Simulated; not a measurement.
Bk10+, 87 electrons, occupied as [Hg] 5f5 6p2. All-electron calculation, Dirac Kohn-Sham, PBEsol, spin-unpolarised, spherical densities, finite nucleus; open shells fill j = l - 1/2 first; Fermi nuclear charge, rms radius 5.82 fm (estimated from 0.836 A^(1/3) + 0.57 fm). Program: a radial shooting solver on a logarithmic mesh with Libxc functionals.

Unscreened Slater integrals over Kohn-Sham orbitals (hartree). Large and small components are both included. Empty in this configuration: 6p3/2.

| integral | value |
|---|---|
| F0(5f5/2,5f5/2) | 0.91719 |
| F2(5f5/2,5f5/2) | 0.47279 |
| F4(5f5/2,5f5/2) | 0.31515 |
| F0(5f5/2,6p1/2) | 0.76708 |
| G2(5f5/2,6p1/2) | 0.23178 |
| F0(5f5/2,6s1/2) | 0.80155 |
| G3(5f5/2,6s1/2) | 0.23171 |
| F0(5f5/2,5d5/2) | 1.0104 |
| F2(5f5/2,5d5/2) | 0.50994 |
| F4(5f5/2,5d5/2) | 0.33839 |
| G1(5f5/2,5d5/2) | 0.62644 |
| G3(5f5/2,5d5/2) | 0.39238 |
| G5(5f5/2,5d5/2) | 0.28200 |
| F0(5f5/2,6p3/2) | 0.71034 |
| F2(5f5/2,6p3/2) | 0.30995 |
| G2(5f5/2,6p3/2) | 0.16201 |
| G4(5f5/2,6p3/2) | 0.12979 |
| F0(6p1/2,6p1/2) | 0.69111 |
| F0(6p1/2,6s1/2) | 0.71264 |
| G1(6p1/2,6s1/2) | 0.49648 |
| F0(6p1/2,5d5/2) | 0.81131 |
| G3(6p1/2,5d5/2) | 0.11501 |
| F0(6p1/2,6p3/2) | 0.65262 |
| G2(6p1/2,6p3/2) | 0.33674 |
| F0(6s1/2,6s1/2) | 0.73725 |
| F0(6s1/2,5d5/2) | 0.85322 |
| G2(6s1/2,5d5/2) | 0.15830 |
| F0(6s1/2,6p3/2) | 0.66925 |
| G1(6s1/2,6p3/2) | 0.40451 |
| F0(5d5/2,5d5/2) | 1.1432 |
| F2(5d5/2,5d5/2) | 0.60641 |
| F4(5d5/2,5d5/2) | 0.41482 |
| F0(5d5/2,6p3/2) | 0.74467 |
| F2(5d5/2,6p3/2) | 0.26896 |
| G1(5d5/2,6p3/2) | 0.076419 |
| G3(5d5/2,6p3/2) | 0.076589 |
| F0(6p3/2,6p3/2) | 0.62236 |
| F2(6p3/2,6p3/2) | 0.34440 |

Run time: the run behind this took 0.25 s (wall time) on one thread (processor not recorded).
